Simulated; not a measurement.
Species: Fe2+. Configuration: [Ar] 3d6. All-electron calculation, non-relativistic Kohn-Sham, PBE, spin-polarised, spherical densities, point nucleus; open shells are filled with parallel spins first. Program: a radial shooting solver on a logarithmic mesh with Libxc functionals.

Normalised radial functions P(r) = r R(r), r in bohr:

| r | 3s down |
|---|---|
| 0.002797 | 0.0770 |
| 0.003154 | 0.0860 |
| 0.003556 | 0.0959 |
| 0.004042 | 0.1076 |
| 0.004557 | 0.1197 |
| 0.005138 | 0.1329 |
| 0.005839 | 0.1482 |
| 0.006584 | 0.1638 |
| 0.007423 | 0.1804 |
| 0.00837 | 0.1982 |
| 0.009513 | 0.2183 |
| 0.01073 | 0.2379 |
| 0.01209 | 0.2581 |
| 0.01374 | 0.2799 |
| 0.0155 | 0.3000 |
| 0.01747 | 0.3191 |
| 0.0197 | 0.3365 |
| 0.02239 | 0.3522 |
| 0.02525 | 0.3628 |
| 0.02846 | 0.3682 |
| 0.03235 | 0.3665 |
| 0.03648 | 0.3560 |
| 0.04113 | 0.3353 |
| 0.04637 | 0.3025 |
| 0.0527 | 0.2526 |
| 0.05942 | 0.1907 |
| 0.067 | 0.1137 |
| 0.07614 | 0.0157 |
| 0.08585 | -0.0891 |
| 0.0968 | -0.2028 |
| 0.1091 | -0.3198 |
| 0.124 | -0.4399 |
| 0.1399 | -0.5383 |
| 0.1577 | -0.6119 |
| 0.1792 | -0.6505 |
| 0.2021 | -0.6382 |
| 0.2278 | -0.5709 |
| 0.2569 | -0.4445 |
| 0.292 | -0.2471 |
| 0.3292 | -0.0129 |
| 0.3712 | 0.2524 |
| 0.4218 | 0.5447 |
| 0.4756 | 0.8005 |
| 0.5363 | 1.0128 |
| 0.6046 | 1.1598 |
| 0.6872 | 1.2297 |
| 0.7748 | 1.2113 |
| 0.8736 | 1.1210 |
| 0.9929 | 0.9662 |
| 1.119 | 0.7907 |
| 1.262 | 0.6091 |
| 1.423 | 0.4408 |
| 1.617 | 0.2902 |
| 1.824 | 0.1821 |
| 2.056 | 0.1057 |
| 2.337 | 0.0537 |
| 2.635 | 0.0258 |
| 2.971 | 0.0111 |
| 3.35 | 0.0042 |
| 3.807 | 0.0013 |
| 4.293 | 0.0004 |

3s down: eigenvalue -107.51 eV, 2 radial nodes at r = 0.0776, 0.331 bohr, <r> = 0.822 bohr, 90 % of the charge inside 1.23 bohr.

Cost: the run behind this needed 0.17 s (wall time) on one thread (processor not recorded).
